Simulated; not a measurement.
All-electron atom: Bh II in [Rn] 5f14 6d3 7s2 7p1 (not the ground configuration). All-electron calculation, Dirac Kohn-Sham, PBE, spin-unpolarised, spherical densities, finite nucleus; open shells are shared between the two j in proportion to 2j + 1; Fermi nuclear charge, rms radius 5.97 fm (estimated from 0.836 A^(1/3) + 0.57 fm). Program: a radial shooting solver on a logarithmic mesh with Libxc functionals.

Spin-orbit splittings of the eigenvalues, e(l+1/2) - e(l-1/2), with zeta = 2 splitting/(2l+1) and mean radii in bohr:

shell  occ.  splitting (eV)  zeta (eV)  <r> j=l-1/2  <r> j=l+1/2
2p        6            8390       5594      0.03454      0.04705
3p        6            2007       1338       0.1074       0.1297
3d       10           362.3      144.9       0.1108       0.1171
4p        6           561.0      374.0       0.2446       0.2859
4d       10           94.87      37.95       0.2780       0.2894
4f       14           27.35      7.813       0.2696       0.2749
5p        6           154.1      102.8       0.5080       0.5920
5d       10           22.33      8.930       0.6346       0.6613
5f       14           4.093      1.169       0.8197       0.8414
6p        6           28.05      18.70        1.142        1.388
6d        3           2.017     0.8069        1.907        2.035
7p        1           2.903      1.935        3.153        3.882

The calculation behind this took 0.25 s of wall time on one thread (processor not recorded).
